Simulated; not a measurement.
Values are calculated unless marked as measured or tabulated.
Polarisability of the polonium ion Po6+, [Xe] 4f14 5d10, at imaginary frequency. Level of theory: scalar-relativistic Kohn-Sham, LDA (Slater exchange, Perdew-Wang correlation), spin-polarised, spherical densities, finite nucleus; Fermi nuclear charge, rms radius 5.5628 fm (a radial shooting solver on a logarithmic mesh with Libxc functionals). Response by self-consistent Sternheimer equations with the Hartree and adiabatic LDA kernel, the relativistic mass of each level held fixed and spin-orbit coupling left out.

w (hartree),alpha1(iw) (bohr^3),alpha2(iw) (bohr^5)
0.00266,2.282,4.689
0.0143,2.282,4.689
0.0360,2.282,4.686
0.0697,2.280,4.675
0.118,2.276,4.650
0.186,2.267,4.593
0.280,2.247,4.481
0.413,2.208,4.278
0.605,2.132,3.945
0.892,1.987,3.472
1.35,1.728,2.887
2.12,1.319,2.214
3.59,0.8009,1.435
6.94,0.3417,0.6445
17.5,0.08905,0.1421

Static values: alpha1 = 2.282 bohr^3 (0.3382 angstrom^3; uncoupled 3.552), alpha2 = 4.689 bohr^5, alpha3 = 11.73 bohr^7.

Cost: the calculation behind this took 1.5 s on one thread (processor not recorded).
